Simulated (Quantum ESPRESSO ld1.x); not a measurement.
Values are calculated unless marked as measured or tabulated.
U2+, 90 electrons, occupied as [Xe] 4f14 5d10 5f4 6s1.5 6p6 6f0.5 (fractional occupations, a model configuration). Level of theory: Dirac Kohn-Sham, LDA (Slater exchange, Perdew-Wang correlation), spin-unpolarised, spherical densities, point nucleus; open shells fill j = l - 1/2 first (ld1.x of Quantum ESPRESSO 7.5).

Spin-orbit splittings of the eigenvalues, e(l+1/2) - e(l-1/2), with zeta = 2 splitting/(2l+1) and mean radii in bohr:

shell  occ.  splitting (eV)  zeta (eV)  <r> j=l-1/2  <r> j=l+1/2
2p        6               ?          ?      0.04577      0.05600
3p        6           881.5      587.6       0.1383       0.1567
3d       10           178.9      71.55       0.1351       0.1405
4p        6           230.0      153.4       0.3184       0.3551
4d       10           42.29      16.92       0.3518       0.3628
4f       14           11.02      3.147       0.3521       0.3576
5p        6           54.65      36.44       0.6948       0.7750
5d       10           8.049      3.220       0.8706       0.8994
5f        4          0.8082     0.2309        1.469        1.513
6p        6           8.865      5.910        1.653        1.883
6f      0.5         0.03265   0.009330        6.566        6.620

Estimate the 2p splitting.

Answer. 3826 eV (zeta = 2551 eV).

The calculation behind this took 0.9 s of wall time on one thread (processor not recorded).
